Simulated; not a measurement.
All-electron atom: U LVIII in [Ar] 3d10 4s2 4p5.

Calculated with a radial shooting solver on a logarithmic mesh with Libxc functionals: non-relativistic Kohn-Sham, LDA (Slater exchange, Perdew-Wang correlation), spin-unpolarised, spherical densities, point nucleus; relativity is left out, which matters for an element this heavy.

Energy parts (eV):
part                       energy
total                  -628226.02
kinetic                 628130.14
electron-nucleus      -1360783.24
Hartree                 112426.46
exchange-correlation     -7999.38

Orbitals (lengths in bohr, moments of r in powers of bohr; <r^-3> diverges for s and p1/2):
orbital,occ.,eigenvalue (eV),<1/r>,<r^4>,<r^-3>,<r>
1s,2,-103611.1,91.40,3.283e-07,-,0.01644
2s,2,-20601.44,21.71,0.00005093,-,0.06871
2p,6,-20049.02,21.75,0.00003153,28190,0.05793
3s,2,-7409.690,8.724,0.001504,-,0.1680
3p,6,-7150.386,8.685,0.001291,6662,0.1590
3d,10,-6676.450,8.612,0.0008054,1211,0.1375
4s,2,-3688.301,4.484,0.01890,-,0.3235
4p,5,-3570.415,4.441,0.01819,2314,0.3180

The highest occupied level is 4p at -3570.4 eV. The electron density at the nucleus is 5.623e+05 e/bohr^3. Virial ratio -V/T = 2.00015. For comparison, the ionisation energy in NIST's Atomic Spectra Database is 3675 eV (theoretical). In exact Kohn-Sham theory the highest level is minus the ionisation energy; the functional's error, spin-orbit coupling or QED terms that a run lacks, the filling of open shells and the uncertainty of a tabulated value can all part the two. The density falls to 0.001 e/bohr^3 at r = 0.82 bohr.

Beside tabulated values, note that spin-unpolarised runs miss the spin-polarisation part of the exchange energy of open shells.

Time and hardware: the run behind this took 0.08 s (wall time) on one thread (processor not recorded).
